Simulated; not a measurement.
All-electron atom: Es7+ in [Rn] 5f6. Calculated with a radial shooting solver on a logarithmic mesh with Libxc functionals: scalar-relativistic Kohn-Sham, PBE, spin-polarised, spherical densities, finite nucleus; open shells are filled with parallel spins first (spin-orbit coupling, left out, can overturn this in heavy ions); Fermi nuclear charge, rms radius 5.85 fm (estimated from 0.836 A^(1/3) + 0.57 fm).

Radial electron density D(r) = 4 pi r^2 rho(r):

r (bohr),D(r) (e/bohr),spin D(r)
0.001208,40.89,-0.0000690
0.001395,48.10,-0.0000805
0.001611,56.23,-0.0000931
0.00186,65.28,-0.000107
0.002148,75.18,-0.000121
0.002481,85.79,-0.000137
0.002865,96.86,-0.000152
0.003309,108.0,-0.000167
0.003821,118.9,-0.000181
0.004413,128.8,-0.000194
0.005097,137.1,-0.000206
0.005886,143.2,-0.000219
0.006798,146.4,-0.000236
0.007851,146.5,-0.000263
0.009067,143.6,-0.000309
0.01047,138.6,-0.000385
0.01209,132.8,-0.000510
0.01397,128.4,-0.000700
0.01613,127.8,-0.000974
0.01863,133.0,-0.00135
0.02151,144.6,-0.00181
0.02484,161.5,-0.00235
0.02869,179.8,-0.00289
0.03314,194.1,-0.00325
0.03827,199.2,-0.00294
0.0442,192.8,-0.000780
0.05104,178.1,0.00601
0.05895,163.2,0.0233
0.06808,157.8,0.0624
0.07862,166.4,0.142
0.0908,183.2,0.288
0.1049,194.2,0.529
0.1211,186.9,0.883
0.1399,161.8,1.33
0.1615,134.6,1.80
0.1865,123.5,2.14
0.2154,132.0,2.17
0.2488,143.8,1.78
0.2873,139.0,1.03
0.3318,113.1,0.258
0.3832,80.70,-0.0267
0.4426,58.75,0.634
0.5111,51.22,2.34
0.5903,49.56,4.63
0.6817,44.90,6.68
0.7873,36.16,7.69
0.9093,27.20,7.38
1.05,20.58,6.01
1.213,15.78,4.16
1.401,11.40,2.42
1.617,7.128,1.16
1.868,3.647,0.437
2.157,1.474,0.125
2.491,0.4564,0.0248
2.877,0.1037,0.00283
3.323,0.01643,0.0000295
3.838,0.001723,-0.0000392
4.432,0.0001131,-0.00000531

D(r) has 4 maxima, at r = 0.00736, 0.0380, 0.107, 0.259 bohr, and minima at 0.0153, 0.0670, 0.187 bohr, inside which lie 1.81, 10.73, 30.17 electrons.

Time and hardware: the run behind this took 0.34 s on one thread (processor not recorded).
